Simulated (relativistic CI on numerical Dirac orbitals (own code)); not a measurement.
Calculated levels, Fm17+

Calculated at this level of theory: Dirac-Coulomb-Breit CI, separate exchange-only KLI orbitals for each configuration, model QED (radiative potential, 1s self-energy scaled to tabulated hydrogen-like ionisation energies), unscaled Slater integrals (own radial code, finite nucleus).

CI space (outside the closed core [Xe] 4f14): 5d10.5f3.6s2, 5d10.5f2.6s2.6p, 5d10.5f5, 5d10.5f3.6s.6p, 5d10.5f4.6s, 5d10.5f2.6s.6p2, 5d10.5f4.6p, 5d10.5f3.6s.6d, 5d10.5f.6s2.6p.6d, 5d10.5f2.6s2.5g, 5d10.5f2.6s2.6d, 5d9.5f4.6s2, 5d10.5f.6s2.6p.7s, 5d10.5f3.6s.6f, 5d10.5f4.6d, 5d10.5f.6s2.5g.6p, 5d10.5f2.6s2.7s, 5d10.5f4.7s, 5d10.5f2.6s2.6f, 5d10.5f2.6s2.7p, 5d10.5f3.6s.7s, 5d10.5f.6s2.6p.6g, 5d10.5f2.6s2.8s, 5d10.5f.6s2.6f.7s, 5d10.5f.6s2.6p2, 5d10.6s2.6p3, 5d10.5f.6s.6p3, 5d10.5f.6s.6p2.6d, 5d10.6s2.5g.6p2, 5d10.6s2.6p2.6d, 5d10.5f.6s2.6d2, 5d10.6s2.6p.6d2, 5d10.5f.6s.6p.6d2, 5d10.5f.6s.6d3, 5d10.6s2.5g.6d2, 5d10.6s2.6d3, 5d10.5f.6s2.7s2, 5d10.6s2.6p.7s2, 5d10.5f.6s.6p.7s2, 5d10.5f.6s.6d.7s2, 5d10.6s2.5g.7s2, 5d10.6s2.6d.7s2, 5d10.5f3.7s2, 5d10.5f2.6p.7s2, 5d10.5f2.5g.7s2, 5d10.5f2.6d.7s2. Double excitations out of closed p, d and f shells are left out; levels of such configurations are missing from the list, as are those of other unlisted configurations, and high levels can miss mixing partners.

The lowest level is 5d10.5f3.6s2 4I°_9/2, with 71 % of that term; Hund's rules for 5d10.5f3.6s2 give 4I° with J = 9/2, in agreement.

```
No.  Configuration  Term     J  E (cm⁻¹)   %  Landé g
  1   5d10.5f3.6s2   4I°   9/2       0.0  71    0.781
  2   5d10.5f3.6s2   4F°   3/2   14830.6  31    0.813
  3   5d10.5f3.6s2   4I°  11/2   18948.6  90    0.975
  4     5f2(3H).6p   4I°   9/2   20356.6  54    0.822
  5   5d10.5f3.6s2   4G°   5/2   25004.9  32    0.747
  6   5d10.5f3.6s2   2G°   9/2   30282.7  31    1.010
  7   5d10.5f3.6s2   4I°  13/2   32430.9  76    1.070
  8   5d10.5f3.6s2   4F°   5/2   33321.0  60    0.983
  9   5d10.5f3.6s2   4S°   3/2   33610.0  42    1.390
 10     5f2(3H).6p   2G°   7/2   34752.0  38    0.840
 11   5d10.5f3.6s2   2G°   7/2   36620.3  42    1.022
 12   5d10.5f3.6s2   4G°   5/2   41404.4  34    0.767
 13   5d10.5f3.6s2   4I°  15/2   43349.1  58    1.132
 14     5f2(3H).6p   4I°  11/2   44023.3  26    1.028
 15   5d10.5f3.6s2   4F°   3/2   44728.4  28    0.710
 16   5d10.5f3.6s2   4G°   7/2   45220.2  55    1.080
 17     5f2(3H).6p   4H°   9/2   48602.3  25    1.071
 18   5d10.5f3.6s2   2K°  13/2   50652.6  64    0.984
 19   5d10.5f3.6s2   2D°   5/2   51172.1  30    1.097
 20     5f2(3H).6p   4I°  11/2   53067.7  24    1.080
 21   5d10.5f3.6s2   4F°   9/2   53431.1  38    1.110
 22   5d10.5f3.6s2   2P°   1/2   53938.4  60    0.458
 23     5f2(1G).6p   2G°   7/2   54686.7  24    1.045
 24   5d10.5f3.6s2   4D°   3/2   57923.2  38    1.040
 25     5f2(3F).6p   4F°   5/2   58063.1  24    1.037
 26   5d10.5f3.6s2   4G°   9/2   59472.2  45    1.073
 27   5d10.5f3.6s2   4F°   7/2   60165.2  32    1.055
 28   5d10.5f3.6s2   2D°   3/2   60647.5  30    1.254
 29   5d10.5f3.6s2   2L°  15/2   62235.4  53    1.042
 30   5d10.5f3.6s2   2H°  11/2   63353.1  62    1.039
 31   5d10.5f3.6s2   4G°   9/2   64103.4  26    1.090
 32     5f2(3F).6p   4G°   7/2   65056.1  23    1.065
 33     5f2(3P).6p   4D°   1/2   65088.0  38    0.292
 34   5d10.5f3.6s2   2D°   5/2   66137.7  55    1.070
 35     5f2(3H).6p   2I°  13/2   66393.1  31    1.102
 36   5d10.5f3.6s2   4D°   5/2   72871.0  18    1.039
 37     5f2(3H).6p   4G°  11/2   73592.5  24    1.116
 38   5d10.5f3.6s2   4D°   7/2   73751.9  54    1.295
 39   5d10.5f3.6s2   4G°  11/2   74630.3  49    1.213
 40   5d10.5f3.6s2   2H°   9/2   75476.5  41    1.092
 41     5f2(1D).6p   2D°   3/2   75565.9  28    1.204
 42     5f2(3P).6p   4P°   1/2   78031.5  44    1.920
 43   5d10.5f3.6s2   2I°  13/2   78872.7  50    1.027
 44   5d10.5f3.6s2   2D°   3/2   81653.2  48    1.022
 45   5d10.5f3.6s2   4D°   5/2   81781.3  30    1.136
```

Energies count from the lowest computed level; ° marks odd parity. Percentages are summed over parent terms; the parents shown are those of the largest component, closed shells are left out there.

The mean weight of the leading LS term, summed over parents, in these 45 levels is 42 %, and that of the leading jj configuration (from the same eigenvectors) 64 %, so jj coupling describes them better and the LS labels are nominal.

At this charge transitions that keep the count of f electrons are usually good to a few per cent. Terms inside the open d or f shell come out 10 to 20 % too wide with unscaled integrals. Levels that differ in their count of f electrons can be misplaced by several ten thousand cm⁻¹, since the correlation energy of f electrons is missing or only estimated; rates across such gaps can be off by orders of magnitude.

LS names give the leading component of a level, which can be under half, so a name can repeat, a term be missing and a line seem to break the LS rules.

Time and hardware: the run behind this took 14 s (wall time) on one thread of Arm Neoverse V1. The host was shared with other jobs, which can slow a run.
